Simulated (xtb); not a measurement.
CrF₂O₂ (SMILES [O]=[Cr](=[O])([F])[F]), singlet, from a rough starting geometry (GFN-xTB shapes and energies of metal compounds can be far from the true ones).

The xtb input:
```
$ xtb mol.xyz --gfn 2 --opt vtight --json

# file mol.xyz
5

Cr     0.03050688    -0.03404880    -0.01038013
O      1.19586162    -0.32953286    -0.92647877
O      0.47289545     0.04542069     1.46346771
F     -0.57862539     1.45834647    -0.38740706
F     -1.12993812    -1.17382853    -0.17703472
```

What HOMO-LUMO gap does GFN2-xTB (xtb) give?

3.02 eV

What dipole moment does GFN2-xTB give?

2.53 D

Estimate the total energy at the end of the optimisation that GFN2-xTB returns for this input.

-19.699851 Ha
